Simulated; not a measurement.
Values are calculated unless marked as measured or tabulated.
Ionisation of the radon ion Rn2+, [Hg] 6p4, to [Hg] 6p3 as the strength of local exchange is varied. Level of theory: scalar-relativistic Kohn-Sham, Slater X-alpha exchange (alpha = 2/3 is LDA exchange), no correlation, spin-polarised, spherical densities, point nucleus; open shells are filled with parallel spins first (spin-orbit coupling, left out, can overturn this in heavy ions) (a radial shooting solver on a logarithmic mesh with Libxc functionals).

| alpha | E(Rn2+) (hartree) | exchange (hartree) | IE (eV) | -e of the level emptied (eV) | <r> of it (bohr) |
|---|---|---|---|---|---|
| 0.647 | -23522.4138 | -385.7990 | 27.010 | 22.678 (6p) | 2.270 |
| 0.661 | -23530.8204 | -394.2877 | 27.167 | 22.836 (6p) | 2.264 |
| 0.667 | -23534.4242 | -397.9276 | 27.234 | 22.904 (6p) | 2.262 |
| 0.68 | -23542.2342 | -405.8177 | 27.380 | 23.052 (6p) | 2.257 |
| 0.8 | -23614.4491 | -478.8916 | 28.749 | 24.440 (6p) | 2.212 |
| 1.042 | -23760.7538 | -627.5861 | 31.619 | 27.365 (6p) | 2.127 |

NIST Atomic Spectra Database: 29 +/- 1 eV (semi-empirical). The Delta-SCF value meets it near alpha = 0.85. Open shells are spherical and high-spin; term and fine-structure splittings are not resolved. Spin-orbit splitting is averaged out at the scalar-relativistic level.

Timing: 12 timed runs behind this took 0.4 to 0.42 s of wall time each (median 0.42 s), on one thread (processor not recorded).
